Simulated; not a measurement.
Coupled-cluster diagnostics for (LiCCH)2 ring (C₄H₂Li₂).

Geometry of the singlet (PBE0-D4/def2-SVP):

```xyz
8

Li    1.053    0.280    0.533
C    -0.725   -0.286    1.467
C    -0.590   -0.314    2.694
Li   -1.054   -0.274   -0.533
C     0.726    0.289   -1.467
C     0.590    0.311   -2.695
H    -0.516   -0.351    3.769
H     0.516    0.344   -3.769
```

Correlated methods freeze 4 core orbitals; core or outer-core shells of Li are correlated, in sets that lack core-valence functions.

**Question.** Estimate the CCSD(T) correlation energy, the shares of MP2 and (T), T1 and the reference's ⟨S²⟩ for: charge 0, singlet, own geometry in def2-TZVPP; charge 1, doublet, vertical in def2-TZVPP; and the rough time on 4 threads of Arm Neoverse V2 on a shared host.

**Answer.** 
```csv
state,basis,correlation (eV),MP2 share (%),(T) share (%),T1,⟨S²⟩ (pure),wall time
"charge 0, singlet, own geometry",def2-TZVPP,-20.520,91.7,4.9,0.013,0.00 (0.00),24 s
"charge 1, doublet, vertical",def2-TZVPP,-18.970,89.7,4.5,0.021,0.76 (0.75),7.5 min
```
Customary marks for T1 are 0.02 (closed shells), 0.045 (open shells) and about 0.05 (3d metals). T1 exceeds 0.02 in 1 of 2 rows and 0.045 in 0; the higher it lies, the less the single-reference result can be trusted.
